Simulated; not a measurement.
Calculated with an electronic-structure code (gas phase, PBE0-D4/def2-TZVP geometries, no zero-point term in ΔE). CCSD(T)/CBS adds triple-zeta CCSD(T) − MP2 to the extrapolated MP2 energy (def2 sets, frozen cores). DFT in def2-TZVPP. B3LYP here is the variant with VWN-RPA as its local correlation; programs differ in this. Scalar relativity is left out up to krypton. Each species was taken in one conformer, which may not be the lowest.

`N[CH2][Zn][SiH3]` + `O[SiH2][SiH](Cl)Cl` → `O[SiH2][Zn][SiH3]` + `NC[SiH](Cl)Cl`  (redistribution)

(1) Is it downhill or uphill in electronic energy at CCSD(T)/CBS, and by how much? (An estimate is asked.)

(2) What do these levels give: PBE-D4, r2SCAN-D4, PBE0-D4, B3LYP-D4, PBE0, B3LYP, MP2/def2-TZVPP, SCS-MP2/def2-TZVPP, CCSD/def2-TZVPP, HF/def2-QZVPP, HF/CBS(def2), MP2/CBS(def2)? (An estimate is asked.)

Largest T1 diagnostic among the species: 0.014.

Answers

(1) The program gave: Downhill: ΔE = -53.6 kJ/mol.

(2) The calculation gave: PBE-D4 -48.3, r2SCAN-D4 -52.4, PBE0-D4 -54.8, B3LYP-D4 -52.8, PBE0 -54.3, B3LYP -51.8, MP2/def2-TZVPP -51.6, SCS-MP2/def2-TZVPP -51.8, CCSD/def2-TZVPP -54.5, HF/def2-QZVPP -64.2, HF/CBS(def2) -64.0, MP2/CBS(def2) -52.7 kJ/mol.

In def2-TZVPP, CCSD(T) changes the Hartree–Fock value by +12.6 kJ/mol (the triples alone add +2.0 kJ/mol) and MP2 by +13.5 kJ/mol. From PBE to PBE0 (25 % exact exchange), in def2-TZVPP and without D4, ΔE moves by −6.7 kJ/mol.

Wall times of runs on species here (9 to 11 atoms): PBE-D4/def2-TZVPP single point (4 runs), 2.1 to 3 s each; r2SCAN-D4/def2-TZVPP single point (4 runs), 3.7 to 6.5 s each; PBE0-D4/def2-TZVP relaxation (4 runs), 24 to 56 s each; CCSD(T)/def2-TZVPP single point (2 runs), 2.6 to 3.2 min each. They ran on 4 threads of various Arm Neoverse and Intel Xeon processors (where recorded). Some hosts were shared with other jobs. The program was a development build.
